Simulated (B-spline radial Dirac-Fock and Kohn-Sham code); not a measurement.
**Magnetic form factor of the 4f shell of No⁴³⁺**

System: No⁴³⁺ in the configuration [Kr] 4d10 4f13.

The run's input, task.json:

```json
{"items": [{
  "Z": 102,
  "q": 43,
  "cfg": [[1, 0, 2], [2, 0, 2], [2, 1, 6], [3, 0, 2], [3, 1, 6], [3, 2, 10], [4, 0, 2], [4, 1, 6], [4, 2, 10], [4, 3, 13]],
  "A": 259,
  "rrms": 5.8989,
  "do": ["scatter"],
  "s": [0.0, 0.03, 0.04, 0.05, 0.07, 0.08, 0.11, 0.13, 0.17, 0.21, 0.27, 0.34, 0.43, 0.54, 0.69, 0.87, 1.1, 1.38, 1.75, 2.21, 2.79, 3.53, 4.46],
  "pz": [0, 0.1, 0.2, 0.3, 0.4, 0.5, 0.6, 0.8, 1.0, 1.2, 1.4, 1.6, 1.8, 2.0, 2.5, 3.0, 4.0, 5.0, 7.0, 10.0, 15.0, 20.0, 30.0, 40.0, 60.0, 100.0],
  "hv_scatter": [2000, 5000, 10000, 20000, 30000, 100000, 200000, 1000000]
}]}
```

Launch: `python xray_run.py task.json out`

Level of theory: Dirac-Fock orbitals of the configuration average with a finite nucleus; a radial finite-basis atomic code. ⟨j_K⟩ is the integral of the 4f radial density with the spherical Bessel function j_K(4πsr), s = sin θ/λ.

Hund's rules give S = 1/2, L = 3, J = 7/2 for 4f13, so g = 1.143, and the dipole approximation is F = ⟨j0⟩ + C₂⟨j2⟩ with C₂ = (2 − g)/g = 0.750.

```
s (Å⁻¹)    ⟨j0⟩    ⟨j2⟩    ⟨j4⟩    ⟨j6⟩  F (dipole)
      0  1.0000  0.0000  0.0000  0.0000      1.0000
   0.03  0.9994  0.0002  0.0000  0.0000      0.9996
   0.04  0.9990  0.0004  0.0000  0.0000      0.9993
   0.05  0.9984  0.0007  0.0000  0.0000      0.9989
   0.07  0.9968  0.0013  0.0000  0.0000      0.9978
   0.08  0.9958  0.0017  0.0000  0.0000      0.9971
   0.11  0.9921  0.0032  0.0000  0.0000      0.9945
   0.13  0.9890  0.0044  0.0000  0.0000      0.9923
   0.17  0.9812  0.0075  0.0000  0.0000      0.9868
   0.21  0.9715  0.0113  0.0001  0.0000      0.9800
   0.27  0.9533  0.0185  0.0001  0.0000      0.9671
   0.34  0.9269  0.0288  0.0003  0.0000      0.9485
   0.43  0.8856  0.0446  0.0008  0.0000      0.9190
   0.54  0.8254  0.0671  0.0020  0.0000      0.8757
   0.69  0.7305  0.1009  0.0049  0.0002      0.8061
   0.87  0.6055  0.1418  0.0111  0.0006      0.7119
    1.1  0.4448  0.1868  0.0237  0.0019      0.5849
   1.38  0.2710  0.2209  0.0449  0.0056      0.4367
```

Radial moments of the shell: ⟨r²⟩ = 0.08903, ⟨r⁴⟩ = 0.01288, ⟨r⁶⟩ = 0.002767 in powers of bohr.

Values without a named source are computed, but for edge energies of neutral atoms, which are taken from tables.
